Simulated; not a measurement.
CH$_{9}$BGeSi (`[BH2][GeH]([CH3])[SiH3]`). Charge 0, multiplicity 1.

Cartesian coordinates in Å:
```
B -0.604 0.779 1.895
Ge 0.382 0.537 0.125
C -0.606 1.103 -1.476
Si 0.752 -1.828 -0.015
H -1.800 0.781 1.935
H -0.004 0.833 2.927
H 1.785 1.182 0.122
H -0.063 0.825 -2.380
H -1.588 0.628 -1.495
H -0.743 2.185 -1.471
H 1.447 -2.152 -1.291
H -0.543 -2.561 0.007
H 1.586 -2.313 1.117
```

Question: List the harmonic frequencies (cm⁻¹, unscaled) at PBE0-D4/def2-TZVP. (Best estimate.)

Answer: The calculation gave: 76, 93, 115, 128, 148, 197, 337, 428, 493, 559, 566, 604, 648, 718, 810, 847, 872, 912, 938, 942, 1165, 1260, 1456, 1460, 2108, 2207, 2219, 2226, 2585, 2678, 3064, 3154, 3158.

Question: Is this a minimum?

Answer: Yes, all 33 modes are real.

Question: Give the ideal-gas thermochemistry at 298.15 K and 1 bar (rigid rotor, harmonic oscillator; point group C1, symmetry number 1).

Answer: Zero-point energy 234.3 kJ/mol; H(298) − E = 260.4 kJ/mol; entropy 386.0 J/(mol·K), of which translation 169.8, rotation 113.5, vibration 102.7; G(298) − E = 145.3 kJ/mol. Modes under 100 cm⁻¹ are hindered rotations or soft bends, so the harmonic entropy is rough.

Wall times of runs on this molecule (13 atoms): PBE0-D4/def2-TZVP relaxation, 33 s; PBE0-D4/def2-TZVP vibrational analysis, 3.4 min. They ran on 4 threads of Intel Xeon Platinum 8259CL. The hosts were shared, so the times are rough. The program was a development build.
